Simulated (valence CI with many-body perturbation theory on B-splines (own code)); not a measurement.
Ladder of approximations for Fr XXXIX

Calculated by valence CI with perturbative core correlation (CI+MBPT): three valence electrons over a frozen Dirac-Fock core [Kr] 4d10, radial functions for each j: 8 s, 8 p, 9 d, 9 f, 6 g, 3 h, 2 i, with the one-electron correlation potential Σ1 (screened to all orders), the two-electron term Σ2, the three-electron term Σ3, Breit, model QED; selected single and double excitations, second order for the rest (own B-spline code, finite nucleus).

No measured spectrum was set against this ion. As an estimate, large intervals hold to a few tenths of a per cent, small ones and those within an open d or f shell to about a per cent. Core correlation moves these levels by up to 7400 cm⁻¹, and in measured spectra 5 to 20 % of such shifts remained as error; rates that hang on mixing are uncertain with them. The list stops below the first excitations out of the core. Only levels of the ground parity were solved; by the run's estimate the other parity begins above the list, which can be wrong where configurations are misplaced.

Each rung adds one term. CI alone is the Dirac-Coulomb CI over the frozen core; QED comes last and gives the full result, which names the levels. Energies are above (4f5/2^3) J=9/2 on the same rung, in eV.

Levels are named by their leading jj configuration (3d3/2^4 stands for four electrons in 3d with j = 3/2), which in mixed levels can hold well under half, so a name can repeat and another be missing. Letters in brackets count levels of one name in rising energy.

| Level | CI alone | Σ1 | Σ2 | Σ3 | Breit | QED | Full |
| --- | --- | --- | --- | --- | --- | --- | --- |
| (4f5/2^3) J=3/2 | 6.545 | +0.0144 | -0.4899 | +0.0624 | +0.1953 | +0.0009 | 6.329 |
| (4f5/2^2 4f7/2) J=11/2 [a] | 8.773 | +0.1115 | +0.1670 | +0.0141 | -0.4014 | +0.0374 | 8.702 |
| (4f5/2^3) J=5/2 | 10.358 | +0.0316 | -0.5276 | +0.0300 | +0.1728 | +0.0050 | 10.070 |
| (4f5/2^2 4f7/2) J=9/2 [a] | 12.559 | +0.1135 | +0.0103 | -0.0341 | -0.3267 | +0.0355 | 12.357 |
| (4f5/2^2 4f7/2) J=13/2 | 13.981 | +0.1426 | +0.0890 | +0.0155 | -0.6430 | +0.0454 | 13.631 |
| (4f5/2^2 4f7/2) J=5/2 [a] | 14.773 | +0.1217 | -0.2783 | +0.0177 | -0.1784 | +0.0371 | 14.493 |
| (4f5/2^2 4f7/2) J=3/2 [a] | 14.794 | +0.1235 | -0.2548 | +0.1367 | -0.1497 | +0.0377 | 14.687 |
| (4f5/2^2 4f7/2) J=7/2 [a] | 15.139 | +0.1243 | -0.1227 | -0.0365 | -0.2932 | +0.0378 | 14.849 |
| (4f5/2^2 4f7/2) J=15/2 | 17.466 | +0.1509 | -0.0677 | +0.0125 | -0.7865 | +0.0459 | 16.821 |
| (4f5/2^2 4f7/2) J=7/2 [b] | 17.711 | +0.1364 | -0.3815 | +0.0279 | -0.1992 | +0.0406 | 17.335 |
| (4f5/2^2 4f7/2) J=1/2 | 20.091 | +0.1356 | -0.5674 | +0.1449 | -0.1591 | +0.0382 | 19.683 |
| (4f5/2^2 4f7/2) J=11/2 [b] | 20.338 | +0.1482 | -0.4058 | +0.0934 | -0.4986 | +0.0428 | 19.718 |
| (4f5/2^2 4f7/2) J=3/2 [b] | 20.324 | +0.1358 | -0.6361 | +0.0939 | -0.1471 | +0.0385 | 19.809 |
| (4f5/2^2 4f7/2) J=5/2 [b] | 20.479 | +0.1281 | -0.6348 | +0.0815 | -0.0901 | +0.0353 | 19.999 |
| (4f5/2^2 4f7/2) J=9/2 [b] | 21.319 | +0.1762 | -0.3694 | +0.0227 | -0.4657 | +0.0520 | 20.734 |
| (4f5/2 4f7/2^2) J=13/2 [a] | 21.325 | +0.2102 | +0.1403 | +0.0056 | -0.7640 | +0.0676 | 20.985 |
| (4f5/2 4f7/2^2) J=9/2 [a] | 24.227 | +0.2238 | -0.0587 | -0.0245 | -0.6401 | +0.0711 | 23.799 |
| (4f5/2 4f7/2^2) J=15/2 | 24.961 | +0.2347 | -0.0257 | +0.0321 | -0.9874 | +0.0745 | 24.290 |
| (4f5/2 4f7/2^2) J=7/2 [a] | 24.673 | +0.2357 | +0.0031 | -0.0331 | -0.5772 | +0.0745 | 24.377 |
| (4f5/2 4f7/2^2) J=11/2 [a] | 25.378 | +0.2255 | +0.0251 | -0.0635 | -0.7325 | +0.0708 | 24.904 |
| (4f5/2 4f7/2^2) J=3/2 [a] | 25.888 | +0.2320 | -0.1328 | +0.1257 | -0.4705 | +0.0724 | 25.715 |
| (4f5/2 4f7/2^2) J=5/2 [a] | 27.714 | +0.2436 | -0.1318 | +0.0557 | -0.5633 | +0.0756 | 27.394 |
| (4f5/2 4f7/2^2) J=9/2 [b] | 28.996 | +0.2328 | -0.4578 | +0.0352 | -0.5790 | +0.0709 | 28.299 |
| (4f5/2 4f7/2^2) J=11/2 [b] | 29.498 | +0.2561 | -0.2265 | +0.0475 | -0.8266 | +0.0790 | 28.827 |
| (4f5/2 4f7/2^2) J=7/2 [b] | 29.591 | +0.2087 | -0.7030 | +0.0512 | -0.3694 | +0.0601 | 28.839 |
| (4f5/2 4f7/2^2) J=1/2 | 29.521 | +0.2453 | -0.3843 | +0.1654 | -0.4956 | +0.0751 | 29.127 |
| (4f5/2 4f7/2^2) J=13/2 [b] | 30.733 | +0.2478 | -0.2635 | +0.1308 | -0.9193 | +0.0753 | 30.004 |
| (4f5/2 4f7/2^2) J=17/2 | 31.912 | +0.2519 | -0.3510 | +0.0426 | -1.1584 | +0.0761 | 30.773 |
| (4f5/2 4f7/2^2) J=3/2 [b] | 31.452 | +0.2552 | -0.5612 | +0.1035 | -0.5064 | +0.0769 | 30.820 |
| (4f5/2 4f7/2^2) J=5/2 [b] | 32.928 | +0.2508 | -0.4974 | +0.0084 | -0.4409 | +0.0744 | 32.323 |
| (4f7/2^3) J=15/2 | 34.451 | +0.3338 | +0.1567 | +0.0053 | -1.2034 | +0.1068 | 33.850 |

The middle columns are the shifts that each term adds.

Q: How does the ionisation energy move along the ladder, and which term matters most?

A: CI alone 1644.0, + Σ1 1647.9, + Σ2 1654.9, + Σ3 1655.0, + Breit 1654.5, + QED 1654.7 eV. The largest step is Σ2, 7.0 eV. NIST lists 1670 ± 90 eV (theoretical).

Run time: the calculation behind this took 1.8 min on one thread of Arm Neoverse V1. The host was shared with other jobs.
